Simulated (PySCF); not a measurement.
PySCF input file for C5H6O2, SMILES C#C[C@H]1O[C@@H](C)O1, PBE/def2-TZVP. The structure is a stationary point at ωB97X-D3(BJ)/def2-SVP. The structure was generated by enumeration; whether it is a known compound was not checked.

```python
import numpy as np
from pyscf import gto, scf, dft, lo
from pyscf.data import radii
from pyscf.prop.polarizability import rks as pol

mol = gto.M(
    atom='''
    C    -0.75961345   -2.70888900   -0.00000000
    C    -0.06760745   -1.71900260    0.00000000
    C     0.80775333   -0.53143226    0.00000000
    O     0.52482379    0.40286463    1.02822824
    C     0.26183440    1.35640380   -0.00000000
    C    -1.14585823    1.89263665    0.00000000
    O     0.52482379    0.40286463   -1.02822824
    H    -1.38285049   -3.58677483    0.00000000
    H     1.86868685   -0.85045049   -0.00000000
    H     1.01493264    2.16945453    0.00000001
    H    -1.30800709    2.51304552   -0.89474878
    H    -1.30800709    2.51304552    0.89474879
    H    -1.86098706    1.05754623    0.00000000
    ''',
    basis='def2-TZVP',
    charge=0,
    spin=0,
    symmetry=True,
    max_memory=1600,
    verbose=4,
)
mf = dft.RKS(mol, xc='pbe').density_fit(auxbasis='def2-universal-jkfit')
mf.grids.level = 3
mf.conv_tol = 1e-10
mf.max_cycle = 100
mf.kernel()
mf.analyze()

dm = mf.make_rdm1()
dma, dmb = (dm[0], dm[1]) if dm.ndim == 3 else (dm / 2, dm / 2)
S, Zs, sl = mol.intor('int1e_ovlp'), mol.atom_charges(), mol.aoslice_by_atom()[:, 2:]
def atom_sum(d, blocks=sl):
    return np.array([d[p0:p1].sum() for p0, p1 in blocks])
pop = {'Mulliken': (atom_sum(np.diag(dma @ S)), atom_sum(np.diag(dmb @ S)))}
for name, c in (('lowdin', lo.orth_ao(mol, 'lowdin', pre_orth_ao=None)), ('meta_lowdin', lo.orth_ao(mol, 'meta_lowdin'))):
    c = S @ c
    pop[name] = (atom_sum(np.diag(c.T @ dma @ c)), atom_sum(np.diag(c.T @ dmb @ c)))
orbo = mf.mo_coeff[:, mf.mo_occ > 0]
c = S @ lo.vec_lowdin(lo.iao.iao(mol, orbo), S)
ref = lo.iao.reference_mol(mol).aoslice_by_atom()[:, 2:]
pop['IAO'] = (atom_sum(np.diag(c.T @ dma @ c), ref), atom_sum(np.diag(c.T @ dmb @ c), ref))
for name, (a, b) in pop.items():
    print(name, 'charges', (Zs - a - b).round(4), 'spin', (a - b).round(4))
PS, RS = (dma + dmb) @ S, (dma - dmb) @ S
mayer = np.array([[(PS[a:b, c:d] * PS[c:d, a:b].T + RS[a:b, c:d] * RS[c:d, a:b].T).sum() for c, d in sl] for a, b in sl])
c = S @ lo.orth_ao(mol, 'lowdin', pre_orth_ao=None)
wa, wb = c.T @ dma @ c, c.T @ dmb @ c
wiberg = np.array([[2 * (wa[a:b, e:f]**2 + wb[a:b, e:f]**2).sum() for e, f in sl] for a, b in sl])
for i in range(mol.natm):
    for j in range(i):
        if max(mayer[i, j], wiberg[i, j]) > 0.1:
            print(f'bond order {mol.atom_symbol(j)}{j + 1}-{mol.atom_symbol(i)}{i + 1}: Mayer {mayer[i, j]:.3f}, Wiberg (Lowdin) {wiberg[i, j]:.3f}')
# multipoles about the centre of nuclear charge
Zn = np.array([gto.charge(mol.atom_pure_symbol(i)) for i in range(mol.natm)])
O = Zn @ mol.atom_coords() / Zn.sum()
R = mol.atom_coords() - O
with mol.with_common_orig(O):
    r, rr = mol.intor('int1e_r'), mol.intor('int1e_rr').reshape(3, 3, mol.nao, mol.nao)
dip = (Zs @ R - np.einsum('xij,ij->x', r, dma + dmb)) * 2.541746473
q2 = np.einsum('a,ax,ay->xy', Zs, R, R) - np.einsum('xyij,ij->xy', rr, dma + dmb)
quad = (1.5 * q2 - 0.5 * np.trace(q2) * np.eye(3)) * 1.3450342
print('dipole / D', dip.round(4), 'traceless quadrupole (Buckingham) / D A', quad.round(4))
# charges fitted to the electrostatic potential on shells of 1.4 to 2.0 van der Waals radii
rv = radii.VDW[Zn]
leb = dft.LebedevGrid.MakeAngularGrid(50)[:, :3]
pts = np.vstack([p for s in (1.4, 1.6, 1.8, 2.0) for i in range(mol.natm) for p in [mol.atom_coord(i) + s * rv[i] * leb]
                 for p in [p[(np.linalg.norm(p[:, None] - mol.atom_coords(), axis=2) >= s * rv - 1e-6).all(1)]]])
A = 1 / np.linalg.norm(pts[:, None] - mol.atom_coords(), axis=2)
V = A @ Zs - np.hstack([np.einsum('gij,ij->g', mol.intor('int1e_grids', grids=p), dma + dmb) for p in np.array_split(pts, 40)])
n = mol.natm
esp = np.linalg.solve(np.block([[A.T @ A, np.ones((n, 1))], [np.ones((1, n)), np.zeros((1, 1))]]), np.r_[A.T @ V, mol.charge])[:n]
print('ESP charges', esp.round(4))
p = pol.Polarizability(mf)
p.max_cycle_cphf = 60
try:
    alpha = p.polarizability()
except RuntimeError as err:
    print('polarisability failed:', err)
```

Program output:

```
[...]
MO #242 (A' #154), energy= 6.7684330347623 occ= 0
MO #243 (A" #89), energy= 6.81435446596365 occ= 0
MO #244 (A" #90), energy= 7.09802354915756 occ= 0
MO #245 (A' #155), energy= 7.10113062050462 occ= 0
MO #246 (A' #156), energy= 7.17717633361808 occ= 0
MO #247 (A' #157), energy= 22.0330853678677 occ= 0
MO #248 (A' #158), energy= 22.2064042503589 occ= 0
MO #249 (A' #159), energy= 22.2256617696207 occ= 0
MO #250 (A' #160), energy= 22.4224126851064 occ= 0
MO #251 (A' #161), energy= 23.3002448944239 occ= 0
MO #252 (A" #91), energy= 43.5378544507317 occ= 0
MO #253 (A' #162), energy= 43.9451598136886 occ= 0
 ** Mulliken pop on meta-lowdin orthogonal AOs  **
 ** Mulliken pop  **
pop of  0 C 1s            1.99985
pop of  0 C 2s            1.01379
pop of  0 C 3s            0.00606
pop of  0 C 4s            0.00063
pop of  0 C 5s            0.00015
pop of  0 C 2px           1.06177
pop of  0 C 2py           1.10397
pop of  0 C 2pz           0.96916
pop of  0 C 3px           0.00221
pop of  0 C 3py           0.00391
pop of  0 C 3pz           0.00022
pop of  0 C 4px           0.00107
pop of  0 C 4py           0.00160
pop of  0 C 4pz           0.00053
pop of  0 C 3dxy          0.00216
pop of  0 C 3dyz          0.00012
pop of  0 C 3dz^2         0.00080
pop of  0 C 3dxz          0.00008
pop of  0 C 3dx2-y2       0.00045
pop of  0 C 4dxy          0.00008
pop of  0 C 4dyz          0.00022
pop of  0 C 4dz^2         0.00002
pop of  0 C 4dxz          0.00009
pop of  0 C 4dx2-y2       0.00030
pop of  0 C 4f-3          0.00047
pop of  0 C 4f-2          0.00021
pop of  0 C 4f-1          0.00083
pop of  0 C 4f+0          0.00013
pop of  0 C 4f+1          0.00042
pop of  0 C 4f+2          0.00002
pop of  0 C 4f+3          0.00193
pop of  1 C 1s            1.99984
pop of  1 C 2s            0.97169
pop of  1 C 3s            0.00649
pop of  1 C 4s            0.00074
pop of  1 C 5s            0.00019
pop of  1 C 2px           1.00978
pop of  1 C 2py           1.04327
pop of  1 C 2pz           0.99930
pop of  1 C 3px           0.00324
pop of  1 C 3py           0.00472
pop of  1 C 3pz           0.00274
pop of  1 C 4px           0.00070
pop of  1 C 4py           0.00106
pop of  1 C 4pz           0.00047
pop of  1 C 3dxy          0.00216
pop of  1 C 3dyz          0.00075
pop of  1 C 3dz^2         0.00092
pop of  1 C 3dxz          0.00005
pop of  1 C 3dx2-y2       0.00060
pop of  1 C 4dxy          0.00012
pop of  1 C 4dyz          0.00036
pop of  1 C 4dz^2         0.00009
pop of  1 C 4dxz          0.00023
pop of  1 C 4dx2-y2       0.00056
pop of  1 C 4f-3          0.00055
pop of  1 C 4f-2          0.00034
pop of  1 C 4f-1          0.00077
pop of  1 C 4f+0          0.00025
pop of  1 C 4f+1          0.00040
pop of  1 C 4f+2          0.00009
pop of  1 C 4f+3          0.00182
pop of  2 C 1s            1.99986
pop of  2 C 2s            0.94979
pop of  2 C 3s            0.00551
pop of  2 C 4s            0.00104
pop of  2 C 5s            0.00013
pop of  2 C 2px           1.09966
pop of  2 C 2py           0.87309
pop of  2 C 2pz           0.73282
pop of  2 C 3px           0.00571
pop of  2 C 3py           0.00621
pop of  2 C 3pz           0.01133
pop of  2 C 4px           0.00146
pop of  2 C 4py           0.00104
pop of  2 C 4pz           0.00026
pop of  2 C 3dxy          0.00493
pop of  2 C 3dyz          0.00204
pop of  2 C 3dz^2         0.00290
pop of  2 C 3dxz          0.00435
pop of  2 C 3dx2-y2       0.00272
pop of  2 C 4dxy          0.00012
pop of  2 C 4dyz          0.00037
pop of  2 C 4dz^2         0.00046
pop of  2 C 4dxz          0.00005
pop of  2 C 4dx2-y2       0.00027
pop of  2 C 4f-3          0.00082
pop of  2 C 4f-2          0.00014
pop of  2 C 4f-1          0.00063
pop of  2 C 4f+0          0.00014
pop of  2 C 4f+1          0.00019
pop of  2 C 4f+2          0.00020
pop of  2 C 4f+3          0.00077
pop of  3 O 1s            1.99993
pop of  3 O 2s            1.67909
pop of  3 O 3s            0.00478
pop of  3 O 4s            0.00060
pop of  3 O 5s            0.00004
pop of  3 O 2px           1.83793
pop of  3 O 2py           1.28733
pop of  3 O 2pz           1.55679
pop of  3 O 3px           0.00614
pop of  3 O 3py           0.00565
pop of  3 O 3pz           0.00195
pop of  3 O 4px           0.00021
pop of  3 O 4py           0.00010
pop of  3 O 4pz           0.00021
pop of  3 O 3dxy          0.00032
pop of  3 O 3dyz          0.00370
pop of  3 O 3dz^2         0.00459
pop of  3 O 3dxz          0.00290
pop of  3 O 3dx2-y2       0.00070
pop of  3 O 4dxy          0.00007
pop of  3 O 4dyz          0.00011
pop of  3 O 4dz^2         0.00042
pop of  3 O 4dxz          0.00018
pop of  3 O 4dx2-y2       0.00010
pop of  3 O 4f-3          0.00010
pop of  3 O 4f-2          0.00009
pop of  3 O 4f-1          0.00002
pop of  3 O 4f+0          0.00007
pop of  3 O 4f+1          0.00007
pop of  3 O 4f+2          0.00022
pop of  3 O 4f+3          0.00010
pop of  4 C 1s            1.99986
pop of  4 C 2s            0.97265
pop of  4 C 3s            0.00481
pop of  4 C 4s            0.00037
pop of  4 C 5s            0.00006
pop of  4 C 2px           1.06498
pop of  4 C 2py           0.90629
pop of  4 C 2pz           0.70050
pop of  4 C 3px           0.00583
pop of  4 C 3py           0.00477
pop of  4 C 3pz           0.01051
pop of  4 C 4px           0.00086
pop of  4 C 4py           0.00045
pop of  4 C 4pz           0.00037
pop of  4 C 3dxy          0.00357
pop of  4 C 3dyz          0.00280
pop of  4 C 3dz^2         0.00252
pop of  4 C 3dxz          0.00320
pop of  4 C 3dx2-y2       0.00344
pop of  4 C 4dxy          0.00029
pop of  4 C 4dyz          0.00025
pop of  4 C 4dz^2         0.00044
pop of  4 C 4dxz          0.00021
pop of  4 C 4dx2-y2       0.00018
pop of  4 C 4f-3          0.00063
pop of  4 C 4f-2          0.00022
pop of  4 C 4f-1          0.00061
pop of  4 C 4f+0          0.00012
pop of  4 C 4f+1          0.00011
pop of  4 C 4f+2          0.00011
pop of  4 C 4f+3          0.00084
pop of  5 C 1s            1.99985
pop of  5 C 2s            1.04211
pop of  5 C 3s            0.00265
pop of  5 C 4s            0.00147
pop of  5 C 5s            0.00006
pop of  5 C 2px           1.04355
pop of  5 C 2py           1.13067
pop of  5 C 2pz           1.13129
pop of  5 C 3px           0.00319
pop of  5 C 3py           0.00295
pop of  5 C 3pz           0.00401
pop of  5 C 4px           0.00047
pop of  5 C 4py           0.00025
pop of  5 C 4pz           0.00040
pop of  5 C 3dxy          0.00087
pop of  5 C 3dyz          0.00162
pop of  5 C 3dz^2         0.00110
pop of  5 C 3dxz          0.00013
pop of  5 C 3dx2-y2       0.00083
pop of  5 C 4dxy          0.00035
pop of  5 C 4dyz          0.00024
pop of  5 C 4dz^2         0.00014
pop of  5 C 4dxz          0.00025
pop of  5 C 4dx2-y2       0.00020
pop of  5 C 4f-3          0.00045
pop of  5 C 4f-2          0.00008
pop of  5 C 4f-1          0.00132
pop of  5 C 4f+0          0.00002
pop of  5 C 4f+1          0.00010
pop of  5 C 4f+2          0.00002
pop of  5 C 4f+3          0.00044
pop of  6 O 1s            1.99993
pop of  6 O 2s            1.67909
pop of  6 O 3s            0.00478
pop of  6 O 4s            0.00060
pop of  6 O 5s            0.00004
pop of  6 O 2px           1.83793
pop of  6 O 2py           1.28733
pop of  6 O 2pz           1.55679
pop of  6 O 3px           0.00614
pop of  6 O 3py           0.00565
pop of  6 O 3pz           0.00195
pop of  6 O 4px           0.00021
pop of  6 O 4py           0.00010
pop of  6 O 4pz           0.00021
pop of  6 O 3dxy          0.00032
pop of  6 O 3dyz          0.00370
pop of  6 O 3dz^2         0.00459
pop of  6 O 3dxz          0.00290
pop of  6 O 3dx2-y2       0.00070
pop of  6 O 4dxy          0.00007
pop of  6 O 4dyz          0.00011
pop of  6 O 4dz^2         0.00042
pop of  6 O 4dxz          0.00018
pop of  6 O 4dx2-y2       0.00010
pop of  6 O 4f-3          0.00010
pop of  6 O 4f-2          0.00009
pop of  6 O 4f-1          0.00002
pop of  6 O 4f+0          0.00007
pop of  6 O 4f+1          0.00007
pop of  6 O 4f+2          0.00022
pop of  6 O 4f+3          0.00010
pop of  7 H 1s            0.80952
pop of  7 H 2s            0.00684
pop of  7 H 3s            0.00407
pop of  7 H 2px           0.00048
pop of  7 H 2py           0.00077
pop of  7 H 2pz           0.00015
pop of  8 H 1s            0.86907
pop of  8 H 2s            0.00605
pop of  8 H 3s            0.00340
pop of  8 H 2px           0.00099
pop of  8 H 2py           0.00032
pop of  8 H 2pz           0.00042
pop of  9 H 1s            0.89265
pop of  9 H 2s            0.00542
pop of  9 H 3s            0.00312
pop of  9 H 2px           0.00070
pop of  9 H 2py           0.00050
pop of  9 H 2pz           0.00039
pop of  10 H 1s           0.86167
pop of  10 H 2s           0.00426
pop of  10 H 3s           0.00246
pop of  10 H 2px          0.00008
pop of  10 H 2py          0.00021
pop of  10 H 2pz          0.00044
pop of  11 H 1s           0.86167
pop of  11 H 2s           0.00426
pop of  11 H 3s           0.00246
pop of  11 H 2px          0.00008
pop of  11 H 2py          0.00021
pop of  11 H 2pz          0.00044
pop of  12 H 1s           0.86026
pop of  12 H 2s           0.00474
pop of  12 H 3s           0.00270
pop of  12 H 2px          0.00029
pop of  12 H 2py          0.00034
pop of  12 H 2pz          0.00003
 [note: PySCF takes these on meta-Lowdin orbitals]
 ** Mulliken atomic charges  **
charge of    0C =     -0.17325
charge of    1C =     -0.05427
charge of    2C =      0.29098
charge of    3O =     -0.39452
charge of    4C =      0.30815
charge of    5C =     -0.37108
charge of    6O =     -0.39452
charge of    7H =      0.17817
charge of    8H =      0.11975
charge of    9H =      0.09723
charge of   10H =      0.13087
charge of   11H =      0.13087
charge of   12H =      0.13164
Dipole moment(X, Y, Z, Debye): -0.47326,  0.23797,  0.00000
Mulliken charges [-0.0507 -0.1029  0.1327 -0.2855  0.2316 -0.3482 -0.2855  0.1686  0.096
  0.0768  0.119   0.119   0.1291] spin [0. 0. 0. 0. 0. 0. 0. 0. 0. 0. 0. 0. 0.]
lowdin charges [-0.0685 -0.0777 -0.3798  0.2054 -0.3987 -0.2895  0.2054  0.1329  0.1428
  0.1259  0.134   0.134   0.1337] spin [0. 0. 0. 0. 0. 0. 0. 0. 0. 0. 0. 0. 0.]
meta_lowdin charges [-0.1733 -0.0543  0.291  -0.3945  0.3082 -0.3711 -0.3945  0.1782  0.1198
  0.0972  0.1309  0.1309  0.1316] spin [0. 0. 0. 0. 0. 0. 0. 0. 0. 0. 0. 0. 0.]
IAO charges [-0.2012 -0.048   0.27   -0.4112  0.2899 -0.4566 -0.4112  0.2069  0.1508
  0.1279  0.1601  0.1601  0.1622] spin [0. 0. 0. 0. 0. 0. 0. 0. 0. 0. 0. 0. 0.]
bond order C1-C2: Mayer 2.621, Wiberg (Lowdin) 2.952
bond order C1-C3: Mayer -0.018, Wiberg (Lowdin) 0.282
bond order C2-C3: Mayer 1.230, Wiberg (Lowdin) 1.241
bond order C2-O4: Mayer 0.011, Wiberg (Lowdin) 0.122
bond order C3-O4: Mayer 1.050, Wiberg (Lowdin) 1.421
bond order C3-C5: Mayer 0.092, Wiberg (Lowdin) 0.391
bond order O4-C5: Mayer 1.006, Wiberg (Lowdin) 1.395
bond order O4-C6: Mayer 0.004, Wiberg (Lowdin) 0.109
bond order C5-C6: Mayer 0.978, Wiberg (Lowdin) 1.313
bond order C2-O7: Mayer 0.011, Wiberg (Lowdin) 0.122
bond order C3-O7: Mayer 1.050, Wiberg (Lowdin) 1.421
bond order O4-O7: Mayer 0.003, Wiberg (Lowdin) 0.137
bond order C5-O7: Mayer 1.006, Wiberg (Lowdin) 1.395
bond order C6-O7: Mayer 0.004, Wiberg (Lowdin) 0.109
bond order C1-H8: Mayer 0.990, Wiberg (Lowdin) 0.914
bond order C2-H8: Mayer -0.020, Wiberg (Lowdin) 0.126
bond order C3-H9: Mayer 0.926, Wiberg (Lowdin) 0.831
bond order C5-H10: Mayer 0.935, Wiberg (Lowdin) 0.853
bond order C6-H11: Mayer 0.951, Wiberg (Lowdin) 0.888
bond order C6-H12: Mayer 0.951, Wiberg (Lowdin) 0.888
bond order C6-H13: Mayer 0.968, Wiberg (Lowdin) 0.892
dipole / D [-0.4733  0.238   0.    ] traceless quadrupole (Buckingham) / D A [[  1.0239   2.3257  -0.    ]
 [  2.3257   9.6052   0.    ]
 [ -0.       0.     -10.629 ]]
ESP charges [-0.4771  0.0691  0.4631 -0.4939  0.7277 -0.6345 -0.4939  0.3277  0.0318
 -0.0396  0.1655  0.1655  0.1887]
Isotropic polarizability 64.8014750069
Polarizability anisotropy 35.3936904059
```

The run converged.

Cost: about 3 core-minutes (a rough figure).
